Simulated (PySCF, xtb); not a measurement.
In(H)(Cl)2(HOMe) (CH5Cl2InO), SMILES CO.[Cl][InH][Cl] (of its parts, which are bonded in the computed structure), neutral, multiplicity 1.

Harmonic wavenumbers (cm⁻¹) from GFN2-xTB (xtb) at its own minimum, in rising order: 25, 45, 61, 82, 101, 117, 194, 291, 312, 354, 412, 471, 1024, 1047, 1128, 1275, 1404, 1459, 1464, 1605, 2970, 2973, 3032, 3463.

**Question.** What does PySCF with PBE-D3(BJ)/def2-SVP give at its own minimum? (The exact figures need the calculation; the answer reports its results.)

**Answer.** 68, 85, 103, 111, 155, 185, 280, 332, 342, 409, 446, 695, 1017, 1074, 1136, 1310, 1410, 1418, 1429, 1800, 2971, 3069, 3099, 3475. Paired by order, the mean absolute difference is 53 cm⁻¹ and the zero-point energies are 36.2 and 37.8 kcal/mol.
